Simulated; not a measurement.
Values are calculated unless marked as measured or tabulated.
Problem. Ionisation of the radon ion Rn3+, [Hg] 6p3, to Rn4+, [Hg] 6p2, under several functionals. Scalar-relativistic Kohn-Sham, spin-polarised, spherical densities, finite nucleus; open shells are filled with parallel spins first (spin-orbit coupling, left out, can overturn this in heavy ions); a radial shooting solver on a logarithmic mesh with Libxc functionals. Known Delta-SCF values: MS2 meta-GGA 40.801 eV. What does OLYP give, and what is its highest occupied eigenvalue?

Solution. 40.557 eV by Delta-SCF; the 6p eigenvalue is -35.625 eV. NIST: 37 eV (theoretical).

Time and hardware: 10 timed runs behind this took 0.23 to 0.3 s of wall time each (median 0.29 s), on one thread (processor not recorded).
